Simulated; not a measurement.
All-electron atom: Pa in [Rn] 5f2 6d1 7s2.

Method: scalar-relativistic Kohn-Sham, PBE, spin-unpolarised, spherical densities, finite nucleus; Fermi nuclear charge, rms radius 5.6995 fm; computed with a radial shooting solver on a logarithmic mesh with Libxc functionals.

Energy parts (hartree):
part                       energy
total                 -27190.5879
kinetic                31795.2230
electron-nucleus      -68668.5560
Hartree                10145.2171
exchange-correlation    -462.4721

Orbitals (lengths in bohr, moments of r in powers of bohr):
orbital  occ.  eigenvalue (hartree)      <r^2>       <r^4>   <1/r>
1s          2             -4148.576  0.0002701   2.077e-07   120.2
2s          2             -772.5306   0.004041  0.00002860   28.33
2p          6             -644.6414   0.003591  0.00002573   23.82
3s          2             -194.3062    0.02588    0.001010   10.46
3p          6             -158.6797    0.02762    0.001194   9.182
3d         10             -127.1360    0.02299   0.0009209   8.530
4s          2             -49.13550     0.1199     0.02055   4.558
4p          6             -37.48509     0.1395     0.02840   4.023
4d         10             -25.54473     0.1526     0.03591   3.633
4f         14             -12.82333     0.1539     0.04253   3.287
5s          2             -10.81255     0.5201      0.3795   2.044
5p          6              -7.23793     0.6617      0.6261   1.765
5d         10              -3.42262     0.9336       1.323   1.457
5f          2              -0.08680      3.371       32.46  0.8518
6s          2              -1.67559      2.547       9.318  0.8705
6p          6              -0.82357      3.911       23.03  0.6922
6d          1              -0.08715      13.37       354.9  0.3902
7s          2              -0.15273      19.37       581.8  0.3022

The highest occupied level is 5f at -2.362 eV. Summed over all electrons, <r^2> = 107.0 bohr^2, which gives a Langevin (diamagnetic) susceptibility term of -84.7 x 10^-6 cm^3/mol.

Run time: the calculation behind this needed 0.17 s of wall time on one thread (processor not recorded).
